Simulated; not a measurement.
Program: an electronic-structure code. Geometries: PBE0-D4/def2-TZVP. ΔE: electronic, gas phase. CBS: MP2 limit from def2 TZ/QZ plus the TZ coupled-cluster correction, frozen cores. This one scheme is used for every species. DFT in def2-TZVPP. One conformer a species, not always the lowest.

Reaction (ligand exchange at the Si–O bond): `CO[SiH](N)F` + PH₃ → `N[SiH](F)P` + CH₃OH

(1) Is it downhill or uphill in electronic energy at CCSD(T)/CBS, and by how much? (Best estimate.)

(2) What do these levels give: revPBE-D4, r2SCAN-D4, r2SCAN0, CCSD/def2-TZVPP, SCS-MP2/def2-QZVPP, HF/CBS(def2)? (An estimate is asked.)

Largest T1 diagnostic among the species: 0.013.

Answers

(1) The calculation gave: Uphill: ΔE = +95.5 kJ/mol.

(2) The calculation gave: revPBE-D4 76.2, r2SCAN-D4 93.2, r2SCAN0 95.5, CCSD/def2-TZVPP 102.8, SCS-MP2/def2-QZVPP 102.1, HF/CBS(def2) 119.4 kJ/mol.

Leaving LDA and LC-ωPBE aside and taking each functional with its dispersion term where it has one, the values, not all of them listed here, spread over 29.2 kJ/mol, from revPBE-D4 to BHLYP-D4. LDA lies +8.1 kJ/mol from PBE without D4. At CCSD(T), def2-SVP lies +5.1 kJ/mol from the extrapolated value and def2-TZVPP +4.0 kJ/mol.

Wall-clock times of runs on species here (4 to 11 atoms): PBE0-D4/def2-TZVPP single point (4 runs), 0.65 to 7 s each; PBE0-D4/def2-TZVP vibrational analysis (4 runs), 8.5 s to 3.6 min each. They ran on 2 to 4 threads of Arm Neoverse N1 (where recorded). Some hosts were shared, so the times are rough. The program was a development build.
